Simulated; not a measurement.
A set of 12 reactions (group exchange), with CCSD(T)/CBS values in kJ/mol:

| reaction | ΔE |
| --- | --- |
| `[CH3][Cd][O]C(C)(C)C` + `CCC(C)CC` → `C[CH2][Cd][CH3]` + `CCC(C)OC(C)(C)C` | 84.1 |
| `N#[C][InH2]` + `[F][SnH2][F]` → `N#[C][SnH]([F])[F]` + `[InH3]` | 47.7 |
| `[CH3][SnH]([F])[SH]` + `COBO` → `COB(C)O` + `[F][SnH2][SH]` | -2.0 |
| `F[CH2][GeH2][GeH3]` + `FC1CO1` → `FC[C@@H]1O[C@H]1F` + `[GeH3][GeH3]` | -7.8 |
| `[SiH3]B[SiH2]Cl` + `F[CH]1[O][GeH2]1` → `F[C@@H]1[O][Ge@H]1[SiH3]` + `B[SiH2]Cl` | -36.9 |
| `O[CH2][Zn][SH]` + `COCS` → `[SH][Zn][SH]` + `COCCO` | -163.8 |
| `C#C[Si](Cl)(Cl)Cl` + `FB(F)F` → `FB(F)[Si](Cl)(Cl)Cl` + `C#CF` | 345.0 |
| `B[SiH2][B](O)[AlH2]` + SiH₄ → `B[SiH2][SiH3]` + `O[BH][AlH2]` | -28.8 |
| `[Cl][InH][SeH]` + `C=C(C)O` → `C=C(C)[SeH]` + `[OH][InH][Cl]` | 64.1 |
| `C[Se][SiH3]` + `C[SiH3]` → `[SiH3]C[Se][SiH3]` + CH₄ | -4.8 |
| `FC(F)(F)[O][GeH2][Cl]` + `BC` → `B[CH2][GeH2][Cl]` + `OC(F)(F)F` | 22.9 |
| `BN([SiH2][SiH3])[SiH2]Cl` + `N=C[SeH]` → `N=C([SeH])[SiH2]Cl` + `BN[SiH2][SiH3]` | 53.1 |

Program: an electronic-structure code. Geometries: PBE0-D4/def2-TZVP. ΔE: electronic, gas phase. CBS: MP2 limit from def2 TZ/QZ plus the TZ coupled-cluster correction, frozen cores. This one scheme is used for every species. DFT in def2-TZVPP. B3LYP here is the variant with VWN-RPA as its local correlation; programs differ in this. Elements past krypton have def2 core potentials. For Cd, Ge, In, Se, Sn outer-core shells are correlated without core-valence functions, which leaves a few kJ/mol of doubt a bond. Scalar relativity is left out up to krypton. One conformer a species, not always the lowest.

Question: Give the mean, mean absolute and largest difference (level minus CCSD(T)/CBS, kJ/mol) for: PBE-D4, r2SCAN-D4, PBE0-D4, B3LYP-D4, ωB97M-V, PBE, r2SCAN, PBE0, SCS-MP2/def2-TZVPP, HF/def2-QZVPP, MP2/def2-QZVPP, SCS-MP2/def2-QZVPP, HF/CBS(def2), CCSD/CBS(def2). (Best estimate.)

Answer: the program gave:
```json
{"level": "PBE-D4", "mean": "-0.8", "mean absolute": "10.9", "largest": "-42.5"}
{"level": "r2SCAN-D4", "mean": "1.7", "mean absolute": "6.9", "largest": "19.6"}
{"level": "PBE0-D4", "mean": "-1.0", "mean absolute": "7.6", "largest": "-27.4"}
{"level": "B3LYP-D4", "mean": "0.5", "mean absolute": "5.6", "largest": "-19.4"}
{"level": "ωB97M-V", "mean": "0.1", "mean absolute": "5.1", "largest": "-12.8"}
{"level": "PBE", "mean": "-0.8", "mean absolute": "11.4", "largest": "-43.0"}
{"level": "r2SCAN", "mean": "1.8", "mean absolute": "7.0", "largest": "18.7"}
{"level": "PBE0", "mean": "-1.0", "mean absolute": "8.3", "largest": "-27.7"}
{"level": "SCS-MP2/def2-TZVPP", "mean": "0.6", "mean absolute": "3.7", "largest": "10.0"}
{"level": "HF/def2-QZVPP", "mean": "1.1", "mean absolute": "14.2", "largest": "-31.7"}
{"level": "MP2/def2-QZVPP", "mean": "0.9", "mean absolute": "3.6", "largest": "16.6"}
{"level": "SCS-MP2/def2-QZVPP", "mean": "0.7", "mean absolute": "3.7", "largest": "11.2"}
{"level": "HF/CBS(def2)", "mean": "1.2", "mean absolute": "14.2", "largest": "-31.7"}
{"level": "CCSD/CBS(def2)", "mean": "0.0", "mean absolute": "2.4", "largest": "-7.4"}
```

The largest T1 diagnostic in the set is 0.020, for `B[SiH2][B](O)[AlH2]` (customary mark 0.02).

CCSD(T)/CBS is a level of theory with its own doubt, and the functionals carry their triple-zeta basis error, so these figures describe this set and don't rank the functionals.

Wall times of runs on species here (4 to 27 atoms): PBE-D4/def2-TZVPP single point (48 runs), 0.3 to 15 s each on 2 to 4 threads, plus one NVIDIA H100 GPU for 5 of the runs; B3LYP-D4/def2-TZVPP single point (48 runs), 0.4 to 15 s each on 2 to 4 threads, plus one NVIDIA H100 GPU for 5 of the runs; B97M-V/def2-TZVPP single point (35 runs), 0.65 to 22 s each on 2 to 4 threads, plus one NVIDIA H100 GPU for 2 of the runs; CCSD(T)/def2-QZVPP single point (9 runs), 3.9 to 33 s each on 2 to 4 threads, plus one NVIDIA H100 GPU for 5 of the runs; PBE0-D4/def2-TZVP relaxation (48 runs), 0.85 s to 3.3 min each on 2 to 4 threads, plus one NVIDIA H100 GPU for 7 of the runs; PBE0-D4/def2-TZVP vibrational analysis (33 runs), 1.7 s to 11 min each on 2 to 4 threads. They ran on various AMD EPYC, Arm Neoverse and Intel Xeon processors (where recorded). Some hosts and some GPUs were shared with other jobs. The program was a development build.
